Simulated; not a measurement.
Consider the redistribution: `[NH2][SnH]([OH])[SiH2]F` + `BC([SiH3])Cl` → `[NH2][SnH]([OH])[Cl]` + `BC([SiH3])[SiH2]F`.

Isolated molecules relaxed with PBE0-D4/def2-TZVP; ΔE leaves out vibrations. CBS: MP2 limit from def2 TZ/QZ plus the TZ coupled-cluster correction, frozen cores. Elements past krypton have def2 core potentials. For Sn outer-core shells are correlated without core-valence functions, which leaves a few kJ/mol of doubt a bond. Each species was taken in one conformer, which may not be the lowest.

```csv
species,CCSD(T)/CBS(def2) energy (Eh)
`[NH2][SnH]([OH])[SiH2]F`,-736.46994
`BC([SiH3])Cl`,-815.28706
`[NH2][SnH]([OH])[Cl]`,-806.16228
`BC([SiH3])[SiH2]F`,-745.66823
```

Problem. Work out ΔE.

Solution. ΔE = (-806.16228) + (-745.66823) − (-736.46994) − (-815.28706) = -0.07351 Eh = -46.1 kcal/mol.

Largest T1 diagnostic among the species: 0.013.

The D4 term adds −0.8 kcal/mol with B3LYP and −0.4 kcal/mol with PBE0; it sums over pairs of atoms, weighted by their polarisabilities, and B3LYP, whose exchange is more repulsive, gets the larger term. From PBE to PBE0 (25 % exact exchange), in def2-TZVPP and without D4, ΔE moves by −2.9 kcal/mol.

B3LYP here is the variant with VWN-RPA as its local correlation; programs differ in this.

Wall-clock times of runs on species here (8 to 13 atoms): PBE0-D4/def2-TZVPP single point (4 runs), 2.9 to 7.5 s each; PBE0-D4/def2-TZVP vibrational analysis (3 runs), 1.9 to 4.4 min each. They ran on 2 to 4 threads of various AMD EPYC, Arm Neoverse and Intel Xeon processors (where recorded). Some hosts were shared with other jobs. The program was a development build.
